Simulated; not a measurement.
Reactions of `C=[CH][GeH]([OH])[SH]`.

Program: an electronic-structure code. Geometries: PBE0-D4/def2-TZVP. ΔE: electronic, gas phase. CCSD(T)/CBS adds triple-zeta CCSD(T) − MP2 to the extrapolated MP2 energy (def2 sets, frozen cores). This one scheme is used for every species. DFT in def2-TZVPP. For Ge outer-core shells are correlated without core-valence functions, which leaves a few kJ/mol of doubt a bond. Scalar relativity is left out up to krypton. One conformer a species, not always the lowest.

```tsv
reaction	ωB97X-V (eV)	CCSD(T)/CBS(def2) (eV)
`C=[CH][GeH]([OH])[SH]` → `O/C(S)=[CH]\[GeH3]`	1.78	1.90
`C=[CH][GeH]([OH])[SH]` + SiH₄ → `[OH][GeH]([SiH3])[SH]` + ethylene	-0.16	-0.16
`C=[CH][GeH]([OH])[SH]` → `[CH3][GeH2][O]C=S`	0.79	0.90
`C=[CH][GeH]([OH])[SH]` → ethylene + `[OH][Ge][SH]`	0.50	0.41
```

Largest T1 diagnostic: 0.015, for `[CH3][GeH2][O]C=S`.

Wall times of runs on species here: CCSD(T)/def2-TZVPP single point (7 runs), 1 s to 4.9 min each. They ran on 2 to 4 threads of various AMD EPYC and Arm Neoverse processors (where recorded). Some shared hosts; development build.
